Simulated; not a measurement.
Question: Charge is removed step by step from the 2s down level of Ar, starting from [He] 2s(up 1, down 1) 2p6 3s2 3p6. All-electron calculation, non-relativistic Kohn-Sham, PBE, spin-polarised, spherical densities, point nucleus. Program: a radial shooting solver on a logarithmic mesh with Libxc functionals. At the starting occupation the eigenvalue is -294.73 eV. Estimate the energy to remove one whole electron from this level, the eigenvalue at the end, and how far E(n) bends from a straight line.

Answer: Delta-SCF 311.16 eV; final eigenvalue -327.99 eV; the deviation from the straight line is -4.162 eV at 0.5 electron removed, the largest on the grid computed. Slater's transition state (half an electron removed) gives 311.07 eV. Integrating minus the eigenvalue over the occupation (Janak's theorem) gives 311.16 eV. The mean slope of the eigenvalue, de/dn, is 33.3 eV per electron.

Cost: 9 timed runs behind this needed 0.12 to 0.14 s of wall time each (median 0.14 s), on one thread (processor not recorded).
